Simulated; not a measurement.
Program: an electronic-structure code.

The input (input.yaml):

```yaml
crystal:
  periodic: [false, false, false]
  atoms:
    - { symbol: Ga, position_ang: [0.273646, -0.118804, 0.361599] }
    - { symbol: H, position_ang: [0.044307, -0.124111, 1.912267] }
    - { symbol: Cl, position_ang: [2.247828, 0.137882, -0.489815] }
    - { symbol: O, position_ang: [-0.983806, -0.312884, -0.916678] }
    - { symbol: H, position_ang: [-1.874574, -0.428784, -0.533673] }
basis:
  gaussian: { orbitals: def2-SVP }
hamiltonian:
  xc: revpbe
  dispersion: d4
neb:
  order_check: false
  images: 9
  f_tol: 0.5
  max_iterations: 8
  final_atoms:
    - { symbol: H, position_ang: [-1.26668904, -0.34975403, -1.57863756] }
    - { symbol: O, position_ang: [-1.82917142, -0.43076925, -0.78727094] }
    - { symbol: Cl, position_ang: [2.08414545, 0.14077038, 0.23509017] }
    - { symbol: H, position_ang: [1.93145867, 0.13994021, 1.52458411] }
    - { symbol: Ga, position_ang: [-1.21234266, -0.34688831, 0.93993422] }
  initial_path: idpp
```

Launched with:

```bash
$ dft run input.yaml --threads 1 --pin off --max-ram 2048MiB --backend cpu --events-out ev --progress --plain --runs-dir out
```

Task: What does the program answer?

Result: The program refused the input.

```
Error: 4 input errors — fix all and re-run
  1. invalid value for `neb.final_atoms`: atom 0 is H but atom 0 of crystal.atoms is Ga — the final endpoint must list the same atoms in the same order
  2. invalid value for `neb.final_atoms`: atom 1 is O but atom 1 of crystal.atoms is H — the final endpoint must list the same atoms in the same order
  3. invalid value for `neb.final_atoms`: atom 3 is H but atom 3 of crystal.atoms is O — the final endpoint must list the same atoms in the same order
  4. invalid value for `neb.final_atoms`: atom 4 is Ga but atom 4 of crystal.atoms is H — the final endpoint must list the same atoms in the same order
```

Cost: the revPBE-D4/def2-SVP path search behind this (5 atoms in its input) lasted 0.02 s of wall time on one thread of Arm Neoverse V2. The host was shared with other jobs. The program was a development build.
